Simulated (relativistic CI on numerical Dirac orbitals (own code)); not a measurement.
The 8-electron sequence from Er⁶⁰⁺ to Fr⁷⁹⁺

Calculated at this level of theory: Dirac-Coulomb-Breit CI, separate exchange-only KLI orbitals for each configuration, model QED (radiative potential, 1s self-energy scaled to tabulated hydrogen-like ionisation energies), unscaled Slater integrals (own radial code, finite nucleus).

CI space (outside the closed core 1s2): 2s²2p⁴, 2s2p⁵, 2p⁶, 2p⁵3s, 2s²2p³3s, 2p⁵3p, 2s²2p³3p. Levels of other configurations are missing.

Energies above each ion's lowest level, in eV. Levels are followed by their leading LS label, which can pass from one level to another where the coupling changes.

| Ion | 2s²2p⁴ ³P2 | 2s²2p⁴ ¹S0 | 2s²2p⁴ ³P1 | 2s²2p⁴ ¹D2 | 2s2p⁵ ³P°2 |
| --- | --- | --- | --- | --- | --- |
| Er⁶⁰⁺ | 0 | 53.38 | 949.02 | 967.72 | 1308.8 |
| Tm⁶¹⁺ | 0 | 54.572 | 1014.5 | 1033.3 | 1382.2 |
| Yb⁶²⁺ | 0 | 55.776 | 1083.7 | 1102.5 | 1459.3 |
| Lu⁶³⁺ | 0 | 56.99 | 1156.6 | 1175.5 | 1540.3 |
| Hf⁶⁴⁺ | 0 | 58.215 | 1233.5 | 1252.4 | 1625.4 |
| Ta⁶⁵⁺ | 0 | 59.45 | 1314.5 | 1333.4 | 1714.8 |
| W⁶⁶⁺ | 0 | 60.698 | 1399.8 | 1418.8 | 1808.6 |
| Re⁶⁷⁺ | 0 | 61.956 | 1489.7 | 1508.6 | 1907.1 |
| Os⁶⁸⁺ | 0 | 63.227 | 1584.2 | 1603.2 | 2010.4 |
| Ir⁶⁹⁺ | 0 | 64.509 | 1683.7 | 1702.7 | 2118.9 |
| Pt⁷⁰⁺ | 0 | 65.804 | 1788.4 | 1807.3 | 2232.6 |
| Au⁷¹⁺ | 0 | 67.11 | 1898.4 | 1917.3 | 2351.9 |
| Hg⁷²⁺ | 0 | 68.43 | 2014.1 | 2032.9 | 2476.9 |
| Tl⁷³⁺ | 0 | 69.762 | 2135.6 | 2154.4 | 2607.9 |
| Pb⁷⁴⁺ | 0 | 71.107 | 2263.3 | 2282 | 2745.3 |
| Bi⁷⁵⁺ | ? | ? | ? | ? | ? |
| At⁷⁷⁺ | 0 | 75.224 | 2686.2 | 2704.6 | 3198.1 |
| Rn⁷⁸⁺ | 0 | 76.623 | 2841.4 | 2859.6 | 3363 |
| Fr⁷⁹⁺ | 0 | 78.037 | 3004.4 | 3022.4 | 3536.3 |

(1) Fill in the row of Bi⁷⁵⁺.

The lowest level keeps the configuration 2s²2p⁴ and J = 2 throughout.

## Answers

(1) 2s²2p⁴ ³P2 0, 2s²2p⁴ ¹S0 72.466, 2s²2p⁴ ³P1 2397.4, 2s²2p⁴ ¹D2 2416, 2s2p⁵ ³P°2 2889.2 (eV).

Timing: 19 timed runs behind this took 0.13 to 0.2 s of wall time each (median 0.14 s), on one thread (processor not recorded).
